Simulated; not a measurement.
Starting geometry of a relaxation: [BH4O3]+ (intended: SMILES OB(O)[OH2+]), positions of O1 and B2 exchanged; pre-relaxed with PBE/def2-TZVP. The geometry shown is the pre-relaxed one.

```xyz
8

O      1.2234    -0.0421    -0.1553
B      2.3647    -0.4026    -0.4503
O      0.3804     0.9230     0.3988
O     -1.8845    -0.0966     0.1596
H      3.4014    -0.8568    -0.7794
H     -0.5971     0.4683     0.2888
H     -2.3670    -0.3344     0.9726
H     -2.5213     0.3412    -0.4347
```
Charge +1, spin multiplicity 1.

The numbers are results of frozen-core MP2/def2-TZVP, restricted as run, not measurements.

After 11 energy evaluations the energy has fallen by 2.97 kJ/mol and it ends as a complex of BH2O2 + H2O (closest contact O4···H6 1.5 Å, total charge +1), SMILES O.[H]/B=[O+]/O. The end point (Cs): minimum of the loosely bound pieces.

Final geometry:
```xyz
8

O      1.1672    -0.1251    -0.1872
B      2.3408    -0.4103    -0.4516
O      0.4229     0.9166     0.3919
O     -1.8846    -0.0556     0.1792
H      3.4004    -0.8035    -0.7552
H     -0.5369     0.5280     0.3110
H     -2.3789    -0.3581     0.9528
H     -2.5310     0.3078    -0.4408
```

Another start of this set ends 679.9 kJ/mol lower at this level (the intended structure, SMILES OB(O)[OH2+]; C1). Which piece holds the charge is not read from the run. Distances between the pieces and their soft modes are only loosely converged. Bonds are judged by distance (1.2 times the sum of covalent radii, 1.32 for bridging hydrogen, 1.5 where pieces are held stiffly; atoms across a flat four-ring of two O, N, S or halogen bridges, and doubly bridged s-block atoms, are not joined).
